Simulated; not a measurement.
Bh2+, 105 electrons, occupied as [Rn] 5f14 6d4 7s1. Method: scalar-relativistic Kohn-Sham, PBE, spin-polarised, spherical densities, point nucleus; open shells are filled with parallel spins first (spin-orbit coupling, left out, can overturn this in heavy ions); hard spherical wall at 2.5 bohr; computed with a radial shooting solver on a logarithmic mesh with Libxc functionals. Some entries of the table are withheld. Estimate them.

orbital,occ.,eigenvalue (eV),<1/r> (bohr^-1),<r> (bohr)
1s up,1,-170787.7,169.8,0.01062
1s down,1,-170787.6,169.8,0.01062
2s up,1,-33998.67,39.96,0.04463
2s down,1,-33998.42,39.96,0.04463
2p up,3,-26198.89,29.46,0.04412
2p down,3,-26198.67,29.46,0.04412
3s up,1,-8979.829,14.35,0.1161
3s down,1,-8979.722,14.35,0.1161
3p up,3,-6887.516,11.50,0.1247
3p down,3,-6887.407,11.50,0.1247
3d up,5,-5520.925,10.43,0.1146
3d down,5,-5520.751,10.43,0.1146
4s up,1,-2487.969,6.272,0.2482
4s down,1,-2487.751,6.272,0.2482
4p up,3,-1811.203,5.190,0.2758
4p down,3,-1810.996,5.190,0.2758
4d up,5,-1290.545,4.660,0.2847
4d down,5,-1290.302,4.660,0.2847
4f up,7,-788.6104,4.311,0.2721
4f down,7,-788.3785,4.312,0.2721
5s up,1,-607.0666,2.940,0.4955
5s down,1,-606.5669,2.940,0.4955
5p up,3,-386.0525,2.430,0.5703
5p down,3,-385.6054,2.430,0.5703
5d up,5,-201.5596,2.057,0.6512
5d down,5,-201.0926,2.058,0.6506
6s up,1,-97.6014,1.268,1.059
6s down,1,-95.7289,1.281,1.050
6p up,3,-43.8757,1.001,1.278
6p down,3,-40.6640,1.015,1.265
5f up,7,-33.4679,1.554,0.8394
5f down,7,-32.4484,1.568,0.8303
6d up,4,3.9341,0.8483,1.467
6d down,0,8.1545,0.8563,1.459
7s up,1,24.5819,0.8762,1.577
7s down,0,28.7371,0.8690,1.583
6f up,0,56.6559,(1),1.548
6f down,0,60.9987,(2),1.553
7p up,0,64.9705,(3),1.550
7p down,0,68.3967,(4),1.560
7d up,0,116.8035,0.9665,1.501
7d down,0,119.6543,0.9623,1.508

Answer. 
(1) 6f up <1/r> (bohr^-1): 0.8649
(2) 6f down <1/r> (bohr^-1): 0.8570
(3) 7p up <1/r> (bohr^-1): 0.9189
(4) 7p down <1/r> (bohr^-1): 0.9102

The run behind this took 0.38 s (wall time) on one thread (processor not recorded).
